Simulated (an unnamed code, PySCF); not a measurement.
## Eu(HCS2)3 in two programs

Eu(HCS2)3 (singlet in the valence; each metal's 4f electrons, 6 of them, lie in its core potential, out of spins and levels), relaxed with PySCF 2.14.0, RKS r2SCAN, Eu lcecp-1-SVP with ECP52, S def2-SVP, C def2-SVP, H def2-SVP; non-relativistic Hamiltonian with scalar-relativistic core potentials where named; density fitting; no spin-orbit coupling:

```xyz
13

Eu    0.0000    0.0000    0.0000
S     2.3799   -0.5840    1.4209
S     2.3799    0.5840   -1.4209
C     3.1022    0.0000    0.0000
H     4.2059    0.0000    0.0000
S    -0.6842    2.3531    1.4209
S    -1.6957    1.7691   -1.4209
C    -1.5511    2.6866    0.0000
H    -2.1029    3.6424    0.0000
S    -1.6957   -1.7691    1.4209
S    -0.6842   -2.3531   -1.4209
C    -1.5511   -2.6866    0.0000
H    -2.1030   -3.6424    0.0000
```

There the HOMO–LUMO gap is 3.01 eV. The 4f levels lie in the core potential and are missing.

The same geometry by the unnamed code (PBE, PAW with the 4f shell of lanthanides and the 5f shell of actinides in the valence, a periodic box with 9 Å of vacuum; gaps over both spins; site moments in spheres, but by Gaussian weights under spin-orbit coupling, so that the two can't be compared; unpaired electrons at the start: 6, along z under spin-orbit coupling; the open shells may stand above their lowest state):

| spin-orbit coupling | U on f (eV) | gap (eV) | spin moment on Eu1 (μB) | orbital moment of its f shell (μB) | largest force component (eV/Å) |
| --- | --- | --- | --- | --- | --- |
| without | 0 | 0.04 | 6.34 | – | 0.36 |
| without | 5 | 0.33 | 6.34 | – | 0.35 |

**Question.** What does the run with spin-orbit coupling and with U = 5 eV give?

**Answer.** gap (eV): 0.33, spin moment on Eu1 (μB): 6.01, orbital moment of its f shell (μB): 1.14, largest force component (eV/Å): 0.22. It took 6.4 min on 4 threads of Arm Neoverse V1, with other jobs on the host, peak memory 6.2 GiB.

Semilocal functionals tend to give orbital moments well under those of Hund's rules.

Without U the plane-wave gap ends on 4f levels, which the Gaussian run lacks; U moves filled and empty 4f levels apart, though the lowest empty ones can remain 4f.

The spin-orbit runs use fully relativistic datasets of their own, so changes of a few hundredths of an eV needn't come from the coupling.

No frequency check is given that shows the relaxed geometry to be a minimum. An lcecp potential fixes the number of 4f electrons, so in runs with it no electron can move into or out of that shell.
